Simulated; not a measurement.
Program: an electronic-structure code. Geometries: PBE0-D4/def2-TZVP. ΔE: electronic, gas phase. CCSD(T)/CBS adds triple-zeta CCSD(T) − MP2 to the extrapolated MP2 energy (def2 sets, frozen cores). DFT in def2-TZVPP. B3LYP here is the variant with VWN-RPA as its local correlation; programs differ in this. def2 core potentials past Kr. For Se, Sn outer-core shells are correlated without core-valence functions, which leaves a few kJ/mol of doubt a bond. Scalar relativity is left out up to krypton. Each species was taken in one conformer, which may not be the lowest.

Reaction (formal exchange of groups at the Se–Sn bond): `[F][Sn]([F])([F])[SeH]` + `C1CO1` → `[SeH]C1CO1` + `[F][SnH]([F])[F]`

```csv
level,ΔE (kJ/mol)
B3LYP-D4,121.1
r2SCAN0-D4,122.9
CAM-B3LYP-D4,117.4
PBE,117.8
r2SCAN,121.2
MP2/def2-SVP,120.8
MP2/def2-TZVPP,115.7
CCSD/def2-TZVPP,114.3
```

(1) What does CCSD(T)/CBS give? (Best estimate.)

(2) What do rigid-rotor, harmonic-oscillator terms from PBE0-D4/def2-TZVP frequencies (298.15 K, 1 bar) make of the CCSD(T)/CBS value? (Estimate.)

Largest T1 diagnostic among the species: 0.015.

Answers

(1) The program gave: +123.6 kJ/mol. The listed levels differ from it by -2.5, -0.7, -6.2, -5.8, -2.4, -2.8, -7.9, -9.3 kJ/mol.

(2) The program gave: ΔZPE = -8.8 kJ/mol, ΔH = +112.9 kJ/mol, ΔS = -17 J/(mol·K), ΔG = +118.1 kJ/mol. Modes under 50 cm⁻¹ make the entropy rough.

From BLYP to BHLYP (50 % exact exchange), in def2-TZVPP and without D4, ΔE moves by +3.8 kJ/mol. In def2-TZVPP, CCSD(T) changes the Hartree–Fock value by −13.1 kJ/mol (the triples alone add −1.3 kJ/mol) and MP2 changes it by −10.4 kJ/mol.

CCSD(T)/CBS has its own doubt, a few kJ/mol and more with outer-core shells, so smaller differences from it don't rank the levels.

Wall times of runs on species here (5 to 8 atoms): PBE0-D4/def2-TZVPP single point (4 runs), 1.4 to 2.4 s each; B3LYP-D4/def2-TZVPP single point (4 runs), 1.8 to 3.4 s each; PBE0-D4/def2-TZVP relaxation (4 runs), 6.5 to 19 s each; PBE0-D4/def2-TZVP vibrational analysis (4 runs), 15 to 80 s each. They ran on 2 to 4 threads of AMD EPYC 9R45 or Arm Neoverse V2 (where recorded). Some hosts were shared with other jobs. The program was a development build.
